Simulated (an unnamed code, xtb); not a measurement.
Energy difference R1 + R2 → 2 P1, each structure at its B3LYP-D3(BJ)/def2-SVP stationary point, reached from a drawn start (curvature not checked).
R1: H6O7Si2 (SMILES O[Si](O)(O)O[Si](O)(O)O), charge 0, multiplicity 1.
R2: B2H4O5 (SMILES OB(O)OB(O)O), charge 0, multiplicity 1.
P1, BH5O6Si (SMILES OB(O)O[Si](O)(O)O) (charge 0, multiplicity 1, Z-matrix in Å and degrees):
```
O
B 1 1.3551
O 2 1.3651 1 118.37
H 3 0.9624 2 115.82 1 179.77
O 2 1.3881 1 117.87 3 179.64
H 5 0.9628 2 116.54 1 179.11
Si 1 1.6733 2 130.97 3 172.98
O 7 1.6428 1 108.26 2 29.55
H 8 0.9704 7 112.00 1 -28.28
O 7 1.6449 8 110.45 9 92.29
H 10 0.9640 7 116.00 8 158.09
O 7 1.6463 8 112.29 9 -148.21
H 12 0.9636 7 117.03 8 63.55
```

P less R. No zero-point or thermal terms. One arrangement of each flexible species, with no search for the lowest.

Correlated levels freeze the cores. CBS: X⁻³ extrapolation of the correlation energy, Hartree–Fock from the larger set.

Programs: unnamed code (Gaussian orbitals); xtb for the GFN methods. Each number belongs to the level named beside it.

Task: What reaction energy does GFN2-xTB give?

Result: 0 meV

Task: What is the computed reaction energy (MP2/CBS(cc-pV(T+d)Z, cc-pV(Q+d)Z) + ΔCCSD(T)/cc-pV(T+d)Z)?

Result: 135 meV

Task: What is the computed reaction energy (MP2/CBS(cc-pV(T+d)Z, cc-pV(Q+d)Z))?

Result: 139 meV

The unnamed code is a program for electronic structure.
